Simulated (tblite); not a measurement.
Compound: C6H9F.
Atom-mapped SMILES: `[CH3:1][CH2:2][C@H:3]([F:4])[C:5]1=[CH:6][CH2:7]1` (hydrogens: H8, H9, H10 on C1; H11, H12 on C2; H13 on C3; H14 on C6; H15, H16 on C7)

Geometry (GFN2-xTB, Å), atoms numbered from 1 in this order:
```
atom  x, y, z in Å
C1    -1.7491    0.6019    0.8289
C2    -1.2001   -0.7789    0.4978
C3    -0.2008   -0.7301   -0.6640
F4    -0.0268   -2.0156   -1.1584
C5     1.1024   -0.1826   -0.2677
C6     2.3897   -0.2812   -0.1174
C7     1.7865    1.0290    0.2988
H8    -2.4406    0.5367    1.6650
H9    -0.9456    1.2828    1.0968
H10   -2.2822    1.0163   -0.0243
H11   -2.0145   -1.4454    0.2061
H12   -0.7057   -1.2120    1.3697
H13   -0.6193   -0.1469   -1.4993
H14    3.2916   -0.8327   -0.2028
H15    1.9228    1.9065   -0.3247
H16    1.6841    1.2612    1.3539
```

Level: GFN2-xTB in tblite, geometry and Hessian alike; calculated harmonic values, unscaled, isolated species. The method is semi-empirical: single wavenumbers can be off by several per cent or more. One conformer, not necessarily the lowest.

Harmonic wavenumbers (cm⁻¹): 34.9, 89.5, 142.1, 196.8, 227.4, 266.5, 383.0, 487.8, 504.9, 679.8, 743.1, 847.6, 910.6, 946.9, 996.8, 1005.6, 1018.9, 1050.7, 1054.6, 1089.3, 1108.9, 1128.8, 1201.0, 1227.2, 1258.9, 1291.5, 1331.6, 1415.7, 1483.8, 1494.9, 1498.7, 1501.0, 1880.4, 2859.3, 2983.3, 2995.1, 2997.6, 3017.2, 3034.6, 3046.4, 3053.8, 3252.1.

A = 3323, B = 2238, C = 1443 MHz; mass 100.069 u (most abundant isotopes); point group C1, symmetry number 1.

What is the zero-point energy?

Half the sum of the wavenumbers: 28869 cm⁻¹ = 82.54 kcal/mol.

Entropy at 298.15 K, 1 bar (ideal gas, RRHO, classical rotation)?

Translation 39.75, rotation 27.80, vibration 21.87: S = 89.4 cal/(mol K).

And Cp and H(298.15 K) − H(0)?

Cp = 30.16 cal/(mol K), of which vibrations give 22.21 (their classical limit is 42 R = 83.5); H(298.15 K) − H(0) = 5.71 kcal/mol without the zero-point energy, 3.34 from vibrations.

Blend soft modes into free rotors: weight 1/[1 + (100 cm⁻¹/ν̃)⁴] for the oscillator and the rest for a rotor with moment μB/(μ + B), μ = h/(8π²ν), B = 10⁻⁴⁴ kg m². What vibrational entropy results?

19.79 cal/(mol K) in place of 21.87, which changes −T·S at 298.15 K by +0.62 kcal/mol.

Which modes carry the vibrational entropy at 298.15 K?

34.9 cm⁻¹: 5.53; 89.5 cm⁻¹: 3.67; 142.1 cm⁻¹: 2.78; 196.8 cm⁻¹: 2.16; 227.4 cm⁻¹: 1.90; 266.5 cm⁻¹: 1.62 cal/(mol K); the other 36 give 4.21 together.

What must be added to the electronic energy to get the Gibbs energy at 298.15 K and 1 bar?

ZPE + [H(298.15 K) − H(0)] − T·S = 82.54 + 5.71 − 26.66 = 61.59 kcal/mol.

How do the functions run with temperature in this model?

```
T (K)  S (cal/(mol K))  Cp (cal/(mol K))  H − H(0) (kcal/mol)  G − H(0) (kcal/mol)  ln q(vib)
  150             73.0              19.4                 2.08                -8.87       2.51
  250             84.4              26.3                 4.35               -16.76       4.45
  400             99.4              38.4                 9.21               -30.57       7.29
  600            117.7              51.7                18.30               -52.31      11.09
  900            141.3              64.6                35.90               -91.27      16.62
```

q(vib) and H(0) count from the zero-point level.

Hindered rotation and anharmonicity are outside this model. Other conformers, if any are populated, would add a mixing term that is left out. The structure is chiral; the term R ln 2 for an equal mix with its mirror image is left out.

The GFN2-xTB harmonic vibrations run behind this (16 atoms in its input) needed 0.31 s of wall time on one thread of Arm Neoverse V2. The host was shared with other jobs, which can slow a run.
